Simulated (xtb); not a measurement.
xtb input (GFN1-xTB):

```bash
xtb mol.xyz --gfn 1 --opt tight --chrg 0 --uhf 0
```
mol.xyz:
```
6

O      1.51949972    -0.19014631     0.06236824
C      0.32979912    -0.04127022     0.01353669
C     -1.00244061    -0.54943688    -0.04873661
C     -0.83702727     0.77962319    -0.02676480
H     -1.73980978    -1.33933751    -0.08892498
H     -1.35817539     1.72701145    -0.03823258
```

End of the output:

```
Topologies differ in total number of bonds
Writing topology from bond orders to xtbtopo.mol

 dipole moment from electron density (au)
     X       Y       Z
  -1.8602   0.2328  -0.0764  total (Debye):    4.769

           -------------------------------------------------
          |                Geometry Summary                 |
           -------------------------------------------------

      molecular mass/u    :       54.0474941
   center of mass at/Å    :        0.0539763      -0.0067546       0.0022226
  moments of inertia/u·Å² :        0.1578009E+02   0.6345506E+02   0.7923516E+02
rotational constants/cm⁻¹ :        0.1068285E+01   0.2656625E+00   0.2127545E+00

 * 6 selected distances

     #   Z          #   Z                                           value/Å
     1   8 O        2   6 C                                       1.1907886
     2   6 C        3   6 C                                       1.4229958
     2   6 C        4   6 C                                       1.4229958 (max)
     3   6 C        4   6 C                                       1.3524221
     3   6 C        5   1 H                                       1.0741064 (min)
     4   6 C        6   1 H                                       1.0741064

 * 3 distinct bonds (by element types)

   Z      Z             #   av. dist./Å        max./Å        min./Å
   1 H    6 C           2     1.0741064     1.0741064     1.0741064
   6 C    6 C           3     1.3994712     1.4229958     1.3524221
   6 C    8 O           1     1.1907886     1.1907886     1.1907886

optimized geometry written to: xtbopt.xyz

           -------------------------------------------------
          | TOTAL ENERGY              -12.007293179845 Eh   |
          | GRADIENT NORM               0.000036917073 Eh/α |
          | HOMO-LUMO GAP               3.547952774544 eV   |
           -------------------------------------------------

------------------------------------------------------------------------
------------------------------------------------------------------------
 total:
 SCF:
 ANC optimizer:
```
